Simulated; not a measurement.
Isomers of C15H21O9Sm (sextet), relaxed with r2SCAN-D4/def2-SVP; total energies from the program at ωB97X-V/def2-TZVP.

```
isomer                description  energy (Eh)
     A  fac-Sm(maa)3 (C₁₅H₂₁O₉Sm)  -1919.60950
     B  mer-Sm(maa)3 (C15H21O9Sm)  -1919.60932
```

In the def2 sets Sm takes a core potential; there is no spin–orbit coupling. Single mean-field runs in def2-TZVP are fitted with def2-universal-jkfit. With an open 4f shell the SCF may have ended on a state above the lowest.

**Question.** Work out the relative energies (1 Eh = 2625.5 kJ/mol) and the Boltzmann populations at 1200 K from electronic energies alone (R = 8.314 J/mol/K).

**Answer.** ΔE: A 0.0, B 0.5 kJ/mol. RT = 9.98 kJ/mol. Factors exp(−ΔE/RT): A 1, B 0.951; sum 1.951. Populations: A 51.3 %, B 48.7 %. Zero-point energy, vibrational entropy and symmetry numbers are left out and can shift these; an error of 4 kJ/mol changes a ratio by a factor of 1.5. Over the other density-functional and correlated levels in def2 sets, the gap between A and B ranges from -1 to 0 kJ/mol.

Timing: of two timed runs behind this (wB97X-V/def2-TZVP single point; inputs of 46 atoms), the shorter took 1.7 min of wall time and the longer 1.9 min, on one NVIDIA H100 GPU, with 5 threads of AMD EPYC 7R13. The hosts and some GPUs were shared with other jobs. The program was a development build.
